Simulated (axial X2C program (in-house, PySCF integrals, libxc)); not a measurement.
# Which molecule has these constants?

Computed with an in-house relativistic program for diatomic molecules, spin-free (one-electron X2C) or two-component (2c: spin–orbit coupling with atomic mean-field Coulomb and Gaunt terms, which also bring small scalar terms), in Dyall basis sets with cores contracted in-house; open shells are unrestricted.

A two-component PBE0 calculation in a Dyall 3-zeta basis gave Re = 2.665 Å, ωe = 715.3 cm⁻¹, De = 1.36 eV, Ω = 1/2.

**Question.** Which molecule is it?
A. FrH⁻
B. KH⁻
C. LiH⁻
D. NaH⁻
E. CsH⁻

**Answer.** A. The others have CsH⁻ 2.617 Å and 726.1 cm⁻¹ (Ω = 1/2); KH⁻ 2.366 Å and 797.1 cm⁻¹ (Ω = 1/2); LiH⁻ 1.671 Å and 1191.0 cm⁻¹ (Ω = 1/2); NaH⁻ 1.995 Å and 948.5 cm⁻¹ (Ω = 1/2).

Each entry is the lowest single determinant of a limited PBE0 search at one distance. De goes to single-determinant-based atoms at the same level (for ions the charge split of lowest energy) and is withheld (n/a) where an atom does not fit its ground term or J level. Main or longest-lived isotopes. One determinant is a doubtful description, or other states lie close, for FrH⁻, CsH⁻, KH⁻, LiH⁻; these need not be ground states, and all values refer to the states named.

Run times: 5 timed runs behind this (inputs of 2 atoms) took 1.7 to 12 s of wall time each (median 2.8 s), on one thread of Arm Neoverse V1 or Arm Neoverse V2. The hosts were shared, so the times are rough.
